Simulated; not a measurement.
Start from `C/N=C\Br` and change one atom or group to get `C/N=C\[SiH3]`.

PBE0-D4/def2-TZVP geometries, multiplicity 1.

Scalar relativity is left out up to krypton.

```json
{"property": "size of the dipole moment (PBE/def2-TZVPP) / D", "`C/N=C\\Br`": "0.90"}
{"property": "LUMO energy (ωB97M-V/def2-TZVPP) / eV", "`C/N=C\\Br`": "1.64"}
{"property": "HOMO energy (B3LYP/def2-TZVPP) / eV", "`C/N=C\\Br`": "-7.59"}
{"property": "LUMO energy (PBE/def2-TZVPP) / eV", "`C/N=C\\Br`": "-1.65"}
{"property": "HOMO–LUMO gap (PBE/def2-TZVPP) / eV", "`C/N=C\\Br`": "4.83"}
{"property": "HOMO–LUMO gap (PBE0/def2-TZVPP) / eV", "`C/N=C\\Br`": "7.24"}
```

Problem. Give the same properties after the change, and the shifts. (Best estimate.)

Solution. Computed: 
```csv
property,`C/N=C\[SiH3]`,shift
size of the dipole moment (PBE/def2-TZVPP) / D,0.93,0.03
LUMO energy (ωB97M-V/def2-TZVPP) / eV,1.09,-0.55
HOMO energy (B3LYP/def2-TZVPP) / eV,-6.76,0.83
LUMO energy (PBE/def2-TZVPP) / eV,-2.06,-0.41
HOMO–LUMO gap (PBE/def2-TZVPP) / eV,3.54,-1.29
HOMO–LUMO gap (PBE0/def2-TZVPP) / eV,5.96,-1.28
```

With PBE0 the HOMO rises by 0.84 eV and the LUMO falls by 0.44 eV, so the gap narrows by about 1.28 eV. PBE moves the HOMO by 0.88 eV and ωB97M-V by 0.74 eV. Dipoles are sizes alone; their direction can turn.

B3LYP here is the variant with VWN-RPA as its local correlation; programs differ in this.

Spin–orbit coupling is left out; it splits and shifts lone-pair levels of the heavy atoms by tenths of an eV.

Positive LUMOs are unbound, so they and the gaps depend on the basis.

Wall-clock times of runs on species here (8 to 11 atoms): PBE0-D4/def2-TZVPP single point (2 runs), 3 to 3.8 s each; wB97M-V/def2-TZVPP single point (2 runs), 11 to 17 s each; B97M-V/def2-TZVPP single point, 15 s; PBE0-D4/def2-TZVP relaxation (2 runs), 24 to 37 s each; PBE0-D4/def2-TZVP vibrational analysis, 3.1 min. They ran on 2 threads of AMD EPYC 7R13 or Arm Neoverse V1. The hosts were shared, and the program was a development build.
